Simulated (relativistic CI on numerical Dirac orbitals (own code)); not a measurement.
No LXI: sensitivity of the levels to the model

Base calculation: Dirac-Coulomb-Breit CI, KLI orbitals optimised for each configuration, model QED (radiative potential, 1s self-energy scaled to tabulated hydrogen-like ionisation energies), unscaled Slater integrals.

Configurations in the expansion (outside the closed core [Ar] 3d10): 4s²4p⁶4d⁶, 4s²4p⁶4d⁵4f, 4s²4p⁵4d⁷, 4s²4p⁴4d⁸, 4s4p⁶4d⁷, 4s4p⁶4d⁶4f, 4p⁶4d⁸, 4s²4p⁶4d⁵5s, 4s4p⁵4d⁸, 4s²4p⁶4d⁵5d, 4s²4p⁴4d⁷5s, 4s²4p⁶4d⁴5s², 4s²4p⁶4d⁵6s, 4s4p⁶4d⁶5s, 4p⁶4d⁷5s, 4s4p⁶4d⁵5s². Levels of other configurations are missing.

Variants: (1) only the first 3 configurations. Shifts of the energy above 4s²4p⁶4d⁶ ³F4, in eV, for the lowest level and the first level of each name with at least 55 % of one term (blank where a level changes its place among those of its configuration and J or its character, or is not in the variant):

```tsv
Level	Base	Δ(1)
4s²4p⁶4d⁶ ³F4	0.000	0.000
4s²4p⁶4d⁶ ³P0	16.893	+1.316
4s²4p⁶4d⁶ ³G5	98.023	-0.632
4s²4p⁶4d⁶ ³H6	98.511	-0.871
4s²4p⁶4d⁶ ³P1	111.756	+0.506
4s²4p⁶4d⁶ ³F3	112.847	+0.371
4s²4p⁶4d⁶ ⁵D2	186.959	-0.318
4s²4p⁶4d⁶ ⁵D0	188.332	-0.186
4s²4p⁶4d⁶ ³H5	194.353	-0.780
4s²4p⁶4d⁶ ¹I6	196.910	-0.989
4s²4p⁶4d⁶ ¹S0	233.075	+1.461
4s²4p⁵4d⁷ ³P°0	373.643	-0.038
```

At this charge energies of transitions that change n are usually good to better than 1 %, and those within a shell (Δn = 0) to a few per cent.

Ionisation energy from the two ground configurations alone: base 3962.75 eV. The NIST ASD value (theoretical) is 3962 eV.

LS names give the leading component of a level, which can be under half, so a name can repeat, a term be missing and a line seem to break the LS rules.

Timing: of two timed runs behind this, the shorter took 0.36 s of wall time and the longer 1.8 s, on one thread (processor not recorded).
